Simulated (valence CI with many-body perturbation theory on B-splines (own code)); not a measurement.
**Hyperfine factors and g values of Pa LXX**

Method: configuration interaction combined with many-body perturbation theory (CI+MBPT): four valence electrons over a frozen Dirac-Fock core [Ar], a basis of 7 s, 7 p, 8 d, 6 f, 4 g, 1 h functions for each j, with the one-electron correlation potential Σ1 (screened to all orders), the two-electron term Σ2, the three-electron term Σ3, Breit, model QED; selected single and double excitations, second order for the rest, scaled by the run's own slope (own B-spline code, finite nucleus).

No measured spectrum was set against this ion. As an estimate, large intervals hold to a few tenths of a per cent, small ones and those within an open d or f shell to about a per cent. Excitations out of the core, of the other parity, are not computed and may begin above about 319 eV (a cautious bound); beyond it only levels of the ground parity were kept, without lifetimes. Only levels of the ground parity were solved; by the run's estimate the other parity begins above the list, which can be wrong where configurations are misplaced.

A/g_I is the dipole constant over the nuclear g factor μ/I (μ in nuclear magnetons, uniformly magnetised nucleus), B/Q the quadrupole constant per barn. Both hold the static response of the core; the bare values leave it out. Large factors of s and p1/2 electrons are usually good to 5 to 10 %; those of open d and f shells near neutrality can be off by tens of per cent, and small factors of p3/2, d and f electrons come from cancelling terms and can be off by a factor of two or in sign, in half-filled shells by more. B is blank for J = 1/2, where it vanishes, and for nearly pure S terms. Energies count from the lowest level. Levels with J = 0 are left out.

Levels are named by their leading jj configuration (3d3/2^4 stands for four electrons in 3d with j = 3/2), which in mixed levels can hold well under half, so a name can repeat and another be missing. Letters in brackets count levels of one name in rising energy.

| Level | E (eV) | g | A/g_I (MHz) | A/g_I bare | B/Q (MHz/b) | B/Q bare |
| --- | --- | --- | --- | --- | --- | --- |
| (3d3/2^3 3d5/2) J=1 | 181.58 | 1.483 | -22100 | -18900 | 36400 | 36400 |
| (3d3/2^3 3d5/2) J=4 | 195.63 | 1.040 | 135000 | 136000 | 10100 | 9460 |
| (3d3/2^3 3d5/2) J=2 | 202.31 | 1.158 | 93500 | 95000 | 149000 | 150000 |
| (3d3/2^3 3d5/2) J=3 | 206.11 | 1.079 | 123000 | 124000 | 121000 | 121000 |
| (3d3/2^2 3d5/2^2) J=2 [a] | 373.38 | 1.333 | 21800 | 24100 | 65100 | 65400 |
| (3d3/2^2 3d5/2^2) J=4 [a] | 377.08 | 1.120 | 108000 | 109000 | -55800 | -56500 |
| (3d3/2^2 3d5/2^2) J=3 [a] | 380.42 | 1.187 | 81000 | 82500 | 24800 | 24900 |
| (3d3/2^2 3d5/2^2) J=5 | 383.20 | 1.072 | 121000 | 122000 | 108000 | 108000 |
| (3d3/2^2 3d5/2^2) J=6 | 386.05 | 1.053 | 130000 | 131000 | 140000 | 140000 |
| (3d3/2^2 3d5/2^2) J=1 | 392.88 | 1.012 | 150000 | 151000 | 27100 | 27200 |
| (3d3/2^2 3d5/2^2) J=3 [b] | 394.50 | 1.027 | 143000 | 144000 | 18400 | 18400 |
| (3d3/2^2 3d5/2^2) J=4 [b] | 395.43 | 1.021 | 139000 | 140000 | -28100 | -27900 |
| (3d3/2^2 3d5/2^2) J=2 [b] | 398.78 | 1.056 | 128000 | 129000 | 71200 | 71500 |
| (3d3/2^2 3d5/2^2) J=2 [c] | 415.85 | 0.939 | 174000 | 174000 | -17100 | -17300 |
| (3d3/2^2 3d5/2^2) J=4 [c] | 422.49 | 1.159 | 93400 | 94900 | 205000 | 206000 |
| (3d3/2^2 3d5/2^2) J=2 [d] | 441.34 | 1.077 | 126000 | 127000 | -101000 | -101000 |
| (3d3/2 3d5/2^3) J=4 [a] | 569.79 | 1.171 | 85200 | 86700 | -128000 | -129000 |
| (3d3/2 3d5/2^3) J=3 [a] | 571.76 | 1.223 | 60700 | 62400 | 10400 | 10700 |
| (3d3/2 3d5/2^3) J=6 | 578.80 | 1.076 | 119000 | 120000 | 163000 | 164000 |
| (3d3/2 3d5/2^3) J=1 [a] | 578.90 | 1.069 | 107000 | 108000 | 52600 | 52600 |
| (3d3/2 3d5/2^3) J=5 | 579.08 | 1.123 | 104000 | 106000 | -80900 | -81400 |
| (3d3/2 3d5/2^3) J=2 [a] | 590.79 | 1.040 | 137000 | 138000 | 102000 | 102000 |
| (3d3/2 3d5/2^3) J=3 [b] | 592.91 | 1.075 | 120000 | 121000 | 24400 | 24900 |
| (3d3/2 3d5/2^3) J=4 [b] | 613.05 | 1.042 | 132000 | 132000 | 156000 | 157000 |
| (3d3/2 3d5/2^3) J=3 [c] | 613.70 | 1.047 | 131000 | 131000 | 170000 | 171000 |
| (3d3/2 3d5/2^3) J=1 [b] | 614.70 | 1.362 | 27400 | 30000 | -94200 | -94400 |
| (3d3/2 3d5/2^3) J=2 [b] | 618.28 | 1.105 | 111000 | 112000 | -224000 | -225000 |

(1) Take the isotope of mass number 231, with I = 3/2, μ = 1.99 μN and Q = -1.72 b. What is the hyperfine structure of (3d3/2^3 3d5/2) J=3?

Results:

(1) From the table A = 163000 MHz, B = -208000 MHz. Shifts from the centre of gravity in MHz: F = 3/2: -1100000, F = 5/2: -539000, F = 7/2: 104000, F = 9/2: 682000.

Time and hardware: the calculation behind this took 21 s of wall time on one thread of Intel Xeon at 2.3 GHz. The host was shared, so the time is rough.
